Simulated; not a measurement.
Input:

Input:
```yaml
crystal:
  periodic: [false, false, false]
  atoms:
    - {symbol: Hg, position_ang: [-0.00000000, -0.00000000, -0.79628525]}
    - {symbol: Br, position_ang: [0.00000000, 0.00000000, 1.82008056]}
basis:
  gaussian:
    orbitals: def2-TZVPD
hamiltonian:
  xc: {name: BLYP}
magnetization: {spin_polarized: true, initial_magnetization: 1}
output: {forces: true}
```

Problem. What final total energy does it print?

Solution. -2727.67213 Eh (BLYP/def2-TZVPD). The basis has 103 functions.

The spin state was set by rule; other spins were not relaxed.
